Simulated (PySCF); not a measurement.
Finite-field polarisability of F⁺ (fluorine, charge +1)

[He] 2s2 2p4, high-spin 3P determinant. All numbers are calculated (PySCF 2.14, the spin-free X2C one-electron Hamiltonian (Gaussian nucleus), in dyall-acv3z (15s9p4d2f, 76 functions)). Frozen: 1s2. Energy changes in a uniform field (μhartree):

```
axis  F (au)        HF       MP2      CCSD   CCSD(T)
   x   0.011  -107.764  -109.704  -109.609  -109.911
   x   0.022  -431.094  -438.865  -438.485  -439.697
   y   0.011   -94.441   -98.756   -99.318   -99.777
   y   0.022  -377.880  -395.162  -397.417  -399.259
```

By symmetry the remaining axis equals x.

Derive α along x at CCSD(T) from the two fields.

With ΔE = −αF²/2 − γF⁴/24, α = −(16 ΔE(F) − ΔE(2F))/(6F²) = 1.817 bohr³.

And the mean polarisability at each level?

The components xx, yy, zz at CCSD(T) are 1.817, 1.649, 1.817, the third axis being equal by symmetry to one of the two computed. Means: HF 1.708, MP2 1.753, CCSD 1.755, CCSD(T) 1.761 bohr³.
